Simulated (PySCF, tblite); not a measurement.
Species: C5H10F2O2.
Cartesian coordinates in Å at the GFN2-xTB level; atoms count from 1:
```
atom  x, y, z in Å
C1     3.2844    0.6883    0.1027
C2     1.8651    0.2024    0.3384
O3     1.3813   -0.3649   -0.8770
C4     0.1629   -0.9657   -0.7765
O5    -0.8589    0.0336   -0.5644
C6    -2.1089   -0.4230   -0.4250
C7    -3.1029    0.7080   -0.2742
F8    -2.4655   -1.2281   -1.4788
F9    -2.2022   -1.2788    0.6506
H10    3.2901    1.4461   -0.6751
H11    3.6882    1.1101    1.0188
H12    3.9106   -0.1399   -0.2168
H13    1.8417   -0.5638    1.1275
H14    1.2151    1.0328    0.6393
H15   -0.0297   -1.4764   -1.7269
H16    0.1145   -1.6842    0.0616
H17   -3.0593    1.3296   -1.1626
H18   -2.8378    1.2937    0.6000
H19   -4.0985    0.2895   -0.1581
```

Computed, not measured: PBE0/pcSseg-1 in PySCF (dipole) on a GFN2-xTB geometry, gas phase.

Masses are those of the commonest isotopes; rigid-rotor values at the optimised geometry. The values belong to one conformer with, in the numbering `[CH3:1][CH2:2][O:3][CH2:4][O:5][C:6]([CH3:7])([F:8])[F:9]`, C1–C2–O3–C4 174°, C2–O3–C4–O5 69°, O3–C4–O5–C6 -179°, C4–O5–C6–C7 -177°.

Q: Give the principal moments of inertia and the rotational constants in GHz.

A: Ia = 134.49, Ib = 702.64, Ic = 726.42 u·Å²; 505379 MHz·u·Å²/I gives 3758, 719.3 and 695.7 MHz, that is A = 3.7577, B = 0.7193, C = 0.6957 GHz.

Q: Classify the top.

A: A near-prolate asymmetric top: κ = (2 × 719.3 − 3758 − 695.7)/(3758 − 695.7) = -0.98.

Q: Is it planar, by Δ = Ic − Ia − Ib?

A: Not planar: Δ = Ic − Ia − Ib = -110.71 u·Å². For a rigid frame Δ = −2 Σ m c², so Σ m c² = 55.35 u·Å² lies off the ab plane: 8.62 from hydrogen and 46.73 from heavier atoms. The atom farthest from that plane is 1.77 Å away.

Q: Where do the levels up to J = 2 lie, in MHz?

A: Above 0(0,0):
J = 1: 1(0,1) 1415, 1(1,1) 4453, 1(1,0) 4477
J = 2: 2(0,2) 4245, 2(1,2) 7260, 2(1,1) 7330, 2(2,1) 16446, 2(2,0) 16446

Q: Which types of transition are allowed, and where do some lines up to J = 5 fall?

A: The dipole components are |μa| = 0.77 D, |μb| = 1.45 D, |μc| = 0.21 D. The squared components, which scale the intensities, stand as 0.28 : 1.00 : 0.02 (a : b : c). Some lines, for components of 0.1 D or more:

```
type  branch         J(Ka,Kc)    MHz  lower level (cm⁻¹)
   a       R  2(0,2) ← 1(0,1)   2830               0.047
   a       R  2(1,1) ← 1(1,0)   2853               0.149
   c       Q  5(1,5) ← 5(0,5)   2877               0.708
   c       Q  1(1,1) ← 1(0,1)   3038               0.047
   b       Q  2(1,1) ← 2(0,2)   3086               0.142
   b       Q  5(1,4) ← 5(0,5)   3231               0.708
   b       R  1(1,1) ← 0(0,0)   4453               0.000
   c       R  1(1,0) ← 0(0,0)   4477               0.000
   a       R  4(1,4) ← 3(1,3)   5612               0.383
   a       R  5(2,4) ← 4(2,3)   7075               0.879
   b       R  4(1,4) ← 3(0,3)   8593               0.283
   b       R  2(2,1) ← 1(1,0)  11969               0.149
   b       R  3(2,1) ← 2(1,2)  13431               0.242
   b       R  4(2,3) ← 3(1,2)  14740               0.387
   c       Q  5(3,3) ← 5(2,3)  15247               1.115
   c       Q  3(3,1) ← 3(2,1)  15250               0.690
   b       Q  4(3,2) ← 4(2,3)  15251               0.879
   b       R  5(2,4) ← 4(1,3)  16108               0.578
   c       R  5(2,4) ← 4(1,4)  16343               0.570
   b       R  4(3,2) ← 3(2,1)  20911               0.690
   b       Q  4(4,1) ← 4(3,2)  21351               1.388
   b       R  4(4,1) ← 3(3,0)  27011               1.199
```

Q: Estimate the classical rotational partition function at 100 K, 200 K and 298.15 K.

A: Point group C1, symmetry number σ = 1; q = (√π/σ)·√((kT/h)³/(ABC)), k/h = 20836.6 MHz/K: 123000 at 100 K, 348000 at 200 K, 633000 at 298.15 K.

Its lowest GFN2-xTB frequency is 13 cm⁻¹, too small to tell a flat minimum from a shallow saddle. Constants of a rigid frame at the computed geometry: no zero-point averaging, no centrifugal distortion. A rigid rotor knows nothing of internal rotation, which can split or shift real lines.

Wall time with 19 atoms in the input: PBE0/pcSseg-1 NMR shielding in PySCF, 75 s, on one thread of Arm Neoverse N1. The hosts were shared, so the times are rough.
